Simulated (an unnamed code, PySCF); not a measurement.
Gas-phase reaction R1 → P1, each structure at its B3LYP-D3(BJ)/def2-TZVP stationary point, reached from a drawn start; harmonic modes at that level show minima.
R1, H9NOSi2 (SMILES O.[SiH3]N[SiH3]) (charge 0, multiplicity 1):
```xyz
13

Si     1.3145    -0.8705     0.6773
N     -0.0996    -0.6626    -0.3210
Si    -1.6905    -0.2002     0.2216
H      2.5065    -0.9240    -0.1952
H      1.3782     0.2930     1.5888
H      1.2713    -2.1054     1.4993
H     -0.0928    -1.2117    -1.1726
H     -2.4011    -1.2883     0.9383
H     -2.4950     0.1971    -0.9531
H     -1.5186     0.9359     1.1534
O      0.6884     2.0539    -1.5137
H      0.4426     1.1717    -1.1940
H      0.6960     2.6110    -0.7289
```
P1, H9NOSi2 (SMILES N[SiH3].O[SiH3]) (charge 0, multiplicity 1):
```
atom    x (Å)    y (Å)    z (Å)
----  -------  -------  -------
Si     0.1778  -1.4943  -1.1584
N      1.6303  -0.6047  -0.9395
H      0.3884  -2.4777  -2.2427
H     -0.8850  -0.5317  -1.5554
H     -0.3401  -2.2183   0.0327
H      2.5198  -1.0778  -0.9238
H      1.6481   0.2239  -0.3650
Si    -0.6602   1.4805   1.5148
O     -1.8476   1.3770   0.3780
H     -0.4845   0.2071   2.2551
H      0.6525   1.8178   0.8999
H     -1.0583   2.5582   2.4401
H     -1.7415   0.7399  -0.3359
```

P less R. No zero-point or thermal terms. One arrangement of each flexible species, with no search for the lowest. No counterpoise correction.

Cores are frozen in the correlated methods.

Programs: unnamed code (Gaussian basis) for Hartree–Fock, density functionals and correlated methods; PySCF for the D3/D4 terms. All values are computed, each at the level named.

### Question
One of these levels gives -5.53 kcal/mol for the reaction energy. Which one is it?
A. PBE0-D3(BJ)/def2-TZVPPD
B. BLYP-D4/def2-TZVPPD
C. BHLYP-D4/def2-TZVPPD
D. CCSD/aug-cc-pV(D+d)Z

### Answer
B, BLYP-D4/def2-TZVPPD. The others give -4.87 (PBE0-D3(BJ)/def2-TZVPPD), -6.50 (BHLYP-D4/def2-TZVPPD), -3.20 (CCSD/aug-cc-pV(D+d)Z)

The unnamed code is a quantum-chemistry and plane-wave program.
